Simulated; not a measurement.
Reactions of `[SiH3]N[SiH2][GaH2]`.

Calculated with an electronic-structure code (gas phase, PBE0-D4/def2-TZVP geometries, no zero-point term in ΔE). CBS: MP2 limit from def2 TZ/QZ plus the TZ coupled-cluster correction, frozen cores. This one scheme is used for every species. Open shells (•) are unrestricted, without spin–orbit coupling. def2 core potentials past Kr. For Ga, Se, Sn outer-core shells are correlated without core-valence functions, which leaves a few kJ/mol of doubt a bond. Scalar relativity is left out up to krypton. One conformer a species, not always the lowest. Close contacts that the SMILES don't draw, and that count in the energies: Ga···O 2.28 Å in `O[SiH](F)[O][GaH2]`.

```json
{"reaction": "`[SiH3]N[SiH2][GaH2]` + HCl → `[SiH3]N[SiH2]Cl` + `[GaH3]`", "MP2/CBS(def2) (kJ/mol)": "-94", "CCSD(T)/CBS(def2) (kJ/mol)": "-85"}
{"reaction": "`[SiH3]N[SiH2][GaH2]` + H–F → `F[SiH2]N[SiH3]` + `[GaH3]`", "MP2/CBS(def2) (kJ/mol)": "-130", "CCSD(T)/CBS(def2) (kJ/mol)": "-127"}
{"reaction": "`[SiH3]N[SiH2][GaH2]` + `O[SiH](O)F` → `O[SiH](F)[O][GaH2]` + `[SiH3]N[SiH3]`", "MP2/CBS(def2) (kJ/mol)": "-75", "CCSD(T)/CBS(def2) (kJ/mol)": "-70"}
{"reaction": "`[SiH3]N[SiH2][GaH2]` + CH₃NH₂ → `CN[SiH2][GaH2]` + `N[SiH3]`", "MP2/CBS(def2) (kJ/mol)": "22", "CCSD(T)/CBS(def2) (kJ/mol)": "23"}
{"reaction": "`[SiH3]N[SiH2][GaH2]` → `[GaH2]`• + `[SiH2]N[SiH3]`•", "MP2/CBS(def2) (kJ/mol)": "322", "CCSD(T)/CBS(def2) (kJ/mol)": "318"}
{"reaction": "`[SiH3]N[SiH2][GaH2]` + `FB[SeH]` → `FB([SiH3])[SeH]` + `N[SiH2][GaH2]`", "MP2/CBS(def2) (kJ/mol)": "96", "CCSD(T)/CBS(def2) (kJ/mol)": "88"}
{"reaction": "`[SiH3]N[SiH2][GaH2]` + `[SnH4]` → `[GaH2][SiH2][SnH3]` + `N[SiH3]`", "MP2/CBS(def2) (kJ/mol)": "17", "CCSD(T)/CBS(def2) (kJ/mol)": "17"}
{"reaction": "`[SiH3]N[SiH2][GaH2]` + `O[SiH3]` → `[SiH3]N[SiH2]O[SiH3]` + `[GaH3]`", "MP2/CBS(def2) (kJ/mol)": "-108", "CCSD(T)/CBS(def2) (kJ/mol)": "-104"}
{"reaction": "`[SiH3]N[SiH2][GaH2]` + `C[SiH3]` → `[SiH3]C[SiH2][GaH2]` + `N[SiH3]`", "MP2/CBS(def2) (kJ/mol)": "54", "CCSD(T)/CBS(def2) (kJ/mol)": "54"}
{"reaction": "`[SiH3]N[SiH2][GaH2]` + CH₃NH₂ → `C[NH][GaH2]` + `[SiH3]N[SiH3]`", "MP2/CBS(def2) (kJ/mol)": "-44", "CCSD(T)/CBS(def2) (kJ/mol)": "-37"}
```

Largest T1 diagnostic: 0.015, for `[GaH2]`•.

Wall times of runs on species here (2 to 14 atoms): PBE0-D4/def2-TZVP relaxation (24 runs), 0.65 s to 4 min each on 2 to 4 threads, plus one NVIDIA H100 GPU for 3 of the runs; PBE0-D4/def2-TZVP vibrational analysis (21 runs), 1.2 s to 4.1 min each on 2 to 4 threads, plus one NVIDIA H100 GPU for 2 of the runs. They ran on various AMD EPYC, Arm Neoverse and Intel Xeon processors (where recorded). Some hosts and some GPUs were shared, so the times are rough. The program was a development build.
